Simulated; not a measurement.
The numbers below are computed, except where a source is named.
Q: Neutral roentgenium: order these configurations by energy. Code: a radial shooting solver on a logarithmic mesh with Libxc functionals. Model: scalar-relativistic Kohn-Sham, PBE, spin-polarised, spherical densities, finite nucleus; Fermi nuclear charge, rms radius of each element as measured or else 0.836 A^(1/3) + 0.57 fm. Open shells are filled with parallel spins first. [Rn] 5f14 6d10 7p1; [Rn] 5f14 6d10 7s1; [Rn] 5f14 6d8 7s2 7p1; [Rn] 5f14 6d9 7s1 7p1; [Rn] 5f14 6d9 7s2.

A: From the lowest, in eV above it: [Rn] 5f14 6d9 7s2 0.000; [Rn] 5f14 6d10 7s1 1.706; [Rn] 5f14 6d8 7s2 7p1 6.833; [Rn] 5f14 6d9 7s1 7p1 7.595; [Rn] 5f14 6d10 7p1 9.645.

Cost: 5 timed runs behind this took 0.4 to 3.8 s of wall time each (median 0.4 s), on one thread (processor not recorded).
